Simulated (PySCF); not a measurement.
## EPR parameters of C7HF3N

Compound: C7HF3N (doublet state).
Structure used (GFN2-xTB), in Å, numbered top down from 1:
```
atom  x, y, z in Å
N1    -5.657    1.119    0.162
C2    -4.544    0.812    0.138
C3    -3.247    0.453    0.108
C4    -2.063    0.117    0.081
C5    -0.795   -0.237    0.050
C6     0.395   -0.598    0.015
C7     1.678   -0.948   -0.019
C8     2.772    0.065   -0.110
F9     2.371    1.307    0.179
F10    3.785   -0.226    0.723
F11    3.310    0.113   -1.346
H12    1.995   -1.979   -0.007
```

The hyperfine couplings belong to this conformer and change with its torsions.

As a line formula: `N#CC#CC#C[CH]C(F)(F)F` [radical].

Computed with PySCF 2.14.0, UKS B3LYP, pcH-1 on C F H N, non-relativistic, mean-field spin-orbit, GIAO. Isolated species at its GFN2-xTB geometry, gas phase. A GFN2-xTB geometry isn't a minimum of the functional, and hyperfine couplings can be far from their values at a DFT geometry. No stability test was run, so a lower SCF solution isn't excluded. ⟨S²⟩ is 0.794 where a pure state has 0.75.

```json
{"g1, g2, g3": "2.00228, 2.00292, 2.00339", "g_iso": "2.00286", "Form of g": "rhombic: the two nearest values differ by 43 % of g3 − g1", "⟨S²⟩": "0.7941 (exact 0.7500)", "α and β electrons": "39, 38", "HOMO–LUMO gap, α and β orbitals": "4.08, 3.35 eV", "Total energy": "-621.48877 Eh"}
```

Isotropic coupling and dipolar principal values T1 to T3, in MHz:

```csv
atom,isotope,a_iso,T1,T2,T3,Mulliken spin population
N1,14N,4.6,-9.5,-4.4,13.9,0.20
C2,13C,-32.7,-10.3,-1.4,11.7,-0.11
C3,13C,37.0,-34.0,-18.3,52.4,0.39
C4,13C,-53.8,-19.6,-0.8,20.4,-0.22
C5,13C,46.0,-42.2,-27.9,70.1,0.48
C6,13C,-59.9,-20.3,-3.9,24.3,-0.27
C7,13C,50.9,-46.5,-45.2,91.7,0.57
C8,13C,-28.0,-0.9,0.0,0.9,-0.02
F9,19F,-0.3,-9.5,-6.0,15.5,0.00
F10,19F,34.5,-25.4,-23.9,49.3,0.01
F11,19F,67.8,-42.1,-40.0,82.1,0.02
H12,1H,-44.6,-20.7,-1.1,21.8,-0.03
```

Largest spin populations (Mulliken): C7 (+0.57), C5 (+0.48), C3 (+0.39) and C6 (-0.27). Four atoms exceed +0.15. The positive populations add up to 1.66 and the negative ones to -0.66, together 2S = 1. The angles at C7 add up to 360.0°, so it is planar.

The SMILES `N#CC#CC#C[CH]C(F)(F)F` draws the unpaired electron on C7, whose computed spin population is only +0.57.

Axes: g2 points within 2° of the C7–H12 bond.

Under fast tumbling the dipolar parts average out, and these isotropic splittings remain: 1 × 1H (H12, I = 1/2, 2 lines) with 1.59 mT, 3 × 19F (F9/F10/F11, I = 1/2, 4 lines) with 1.21 mT and 1 × 14N (N1, I = 1, 3 lines) with 0.16 mT.

Nuclei that the bonding pattern makes equivalent are averaged, as if the motion that swaps them (rotation, inversion, ring flip) were fast. The three 19F nuclei of mean +34.0 MHz run from -0.3 to 67.8 MHz in the frozen geometry.

The 13C coupling of C6 (-59.9 MHz) shows only in satellite lines or after enrichment, since that isotope makes up about 1.07 % of natural carbon.

β density exceeds α density at some nuclei, such as C6 (-0.0533), C4 (-0.0479) and C2 (-0.0291), spin density in bohr⁻³. In a single determinant that takes different orbitals for the two spins, that is spin polarisation.

On one thread of an Arm Neoverse V1, no GPU, shared host, this took 1.7 min wall (grids of density and orbitals included) and 0.96 GiB of memory at its peak.
